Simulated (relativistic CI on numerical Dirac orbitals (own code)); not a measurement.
Radial Dirac CI calculation of Se XXVII.

Command:

```sh
python run_levels.py task.json out
```

Input:

```
atom Se  Z=34  charge=26  electrons=8
nucleus A=80  rms_radius_fm=4.1400
hamiltonian dirac-coulomb  breit=on  qed=on  c_scale=1
orbitals kli  potential=per-configuration
slater_scale 1
correlation none
mixing on
grid step=0.0125 r_max=4.3
scf mixing=0.2 start=green max_iterations=150 tolerance=2e-08 node_fill=0.05
configurations
  [He] 2s2 2p4
  [He] 2s 2p5
  [He] 2p6
end
```

Output:

```
SCF 1: [He] 2s2 2p4
 iter      energy (Ha)   residual   last orbital (Ha)
    1     -1856.589727   2.45e+00   -131.07167
    2     -1859.248003   1.94e+00   -125.10495
    3     -1863.852932   5.47e-02   -103.46447
    4     -1863.858788   2.78e-02   -103.90630
    5     -1863.859056   1.27e-04   -103.60426
    6     -1863.859056   1.94e-04   -103.60566
    7     -1863.859056   1.57e-06   -103.60449
    8     -1863.859056   1.12e-06   -103.60449
    9     -1863.859056   9.00e-09   -103.60448
SCF 2: [He] 2s 2p5
 iter      energy (Ha)   residual   last orbital (Ha)
    1     -1849.268143   2.52e+00   -131.07167
    2     -1852.183826   2.00e+00   -124.92929
    3     -1857.227226   5.51e-02   -102.78831
    4     -1857.234114   2.43e-02   -103.16243
    5     -1857.234135   2.89e-04   -102.89469
    6     -1857.234136   3.06e-04   -102.89598
    7     -1857.234135   1.72e-06   -102.89436
    8     -1857.234135   1.27e-06   -102.89436
    9     -1857.234135   7.60e-09   -102.89435
SCF 3: [He] 2p6
 iter      energy (Ha)   residual   last orbital (Ha)
    1     -1840.924526   2.59e+00   -131.07167
    2     -1844.139747   2.06e+00   -124.75419
    3     -1849.682709   6.60e-02   -102.03682
    4     -1849.690070   5.67e-02   -102.78261
    5     -1849.694179   4.06e-04   -102.19319
    6     -1849.694181   2.83e-04   -102.19444
    7     -1849.694183   2.93e-07   -102.19733
    8     -1849.694183   8.61e-07   -102.19734
    9     -1849.694183   2.55e-09   -102.19733
orbital energies (Ha): 1s -517.2067  2s -110.0726  2p1/2 -105.3075  2p3/2 -103.6045
configuration averages (Ha): Dirac-Coulomb, Breit, QED
  2s2 2p4                      -1863.859056    0.894232    0.776444
  2s 2p5                       -1857.234135    0.910864    0.735738
  2p6                          -1849.694183    0.934476    0.695368
levels: no., configuration, term, J, E (cm-1), weight
   1 2s2 2p4                3P   2                0.0  0.81
   2 2s2 2p4                3P   0           141691.0  0.55
   3 2s2 2p4                3P   1           323748.3  1.00
   4 2s2 2p4                1D   2           422502.4  0.81
   5 2s2 2p4                1S   0           811246.1  0.54
   6 2s 2p5                 3P*  2          1496979.6  1.00
   7 2s 2p5                 3P*  1          1660593.5  0.84
   8 2s 2p5                 3P*  0          1854047.3  1.00
   9 2s 2p5                 1P*  1          2110490.3  0.84
  10 2p6                    1S   0          3420075.7  0.98
lowest total energy -1863.429114 Ha
end: converged
```

Against the reference input this run has: SCF mixing 0.2. The reference run ends at -1863.429114 Ha with Breit and QED terms. The change (SCF mixing 0.2) leaves the energy and the levels as they were.
